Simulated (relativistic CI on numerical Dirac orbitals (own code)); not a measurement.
Rg⁴⁷⁺: q coefficients and field-shift factors

Method of calculation: Dirac-Coulomb-Breit CI, separate exchange-only KLI orbitals for each configuration, derivatives by finite differences, unscaled Slater integrals, QED left out (own radial code, finite nucleus).

Configurations in the expansion (outside the closed core [Kr] 4d10 4f14): 5s²5p², 5s²5p5d, 5s5p³, 5s²5d², 5p⁴, 5s²5p5f, 5s5p²5d, 5s²5f². Levels of other configurations are missing.

With x = (α/α₀)² − 1 an excitation energy changes as ω = ω₀ + qx; K = 2q/ω₀ is the relative enhancement. Terms are leading LS components, so labels can repeat. The field-shift factor is F = δν/δ⟨r²⟩ for the transition from the lowest level.

Lowest level 5s²5p² ³P0.

| Level | ω₀ (cm⁻¹) | q (cm⁻¹) | K | F (GHz/fm²) |
| --- | --- | --- | --- | --- |
| 5s²5p² ³P1 | 2016750 | 3.562e+06 | 3.53 | -6640 |
| 5s²5p² ¹D2 | 2045335 | 3.551e+06 | 3.47 | -6620 |
| 5s5p³ ³P°2 | 2923232 | 3.802e+06 | 2.6 | -30300 |
| 5s5p³ ³D°1 | 3029886 | 3.77e+06 | 2.49 | -29600 |
| 5s²5p5d ³F°2 | 3372921 | 3.648e+06 | 2.16 | -6380 |
| 5s²5p5d ³D°1 | 3498546 | 3.605e+06 | 2.06 | -6950 |
| 5s²5p5d ³P°2 | 3789441 | 4.012e+06 | 2.12 | -6540 |
| 5s²5p5d ³F°3 | 3794598 | 4.01e+06 | 2.11 | -6260 |
| 5s²5p² ³P2 | 4085945 | 7.116e+06 | 3.48 | -13400 |
| 5s²5p² ¹S0 | 4151900 | 7.118e+06 | 3.43 | -13400 |
| 5s5p²5d ³D1 | 4277195 | 3.905e+06 | 1.83 | -30400 |
| 5s5p²5d ³D2 | 4304763 | 3.9e+06 | 1.81 | -30300 |
| 5s5p²5d ³D3 | 4674227 | 4.267e+06 | 1.83 | -30100 |

At this charge energies of transitions that change n are usually good to better than 1 %, and those within a shell (Δn = 0) to a few per cent.
